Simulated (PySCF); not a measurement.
**Radon: a sound run and one with changed settings**

Sound run: Rn⁺ [Xe] 4f14 5d10 6s2 6p5, Rn²⁺ [Xe] 4f14 5d10 6s2 6p4. All numbers are calculated (PySCF 2.14, a scalar-relativistic core potential, in cc-pVDZ-PP with ECP60MDF (4s3p2d, 23 functions)). In the sound run the correlated levels freeze 5s2 5p6 5d10 outside the core potential. The sound run starts from symmetry-adapted Hartree-Fock orbitals and uses a fine grid where one is needed.

Changed run: initial guess 1e, at most 50 SCF cycles.

| species | method | sound run (hartree) | changed run (hartree) | converged |
| --- | --- | --- | --- | --- |
| Rn⁺ | UHF | -287.13787 | -287.13787 | yes |
| Rn⁺ | PBE0 | -288.26895 | -288.26895 | yes |
| Rn⁺ | CCSD(T) | -287.21357 | -287.21357 | yes |
| Rn²⁺ | B3LYP | -287.61496 | -287.61496 | yes |
| Rn²⁺ | MP2 | -286.49089 | -286.49089 | yes |

Here the plain start reaches the same solutions.

Timing: 16 of the runs behind this (PySCF) needed 0.07 to 0.49 s of wall time each (median 0.23 s), on one thread of Arm Neoverse V1. The hosts were shared with other jobs. Work shared with other runs, such as the integrals, isn't counted.
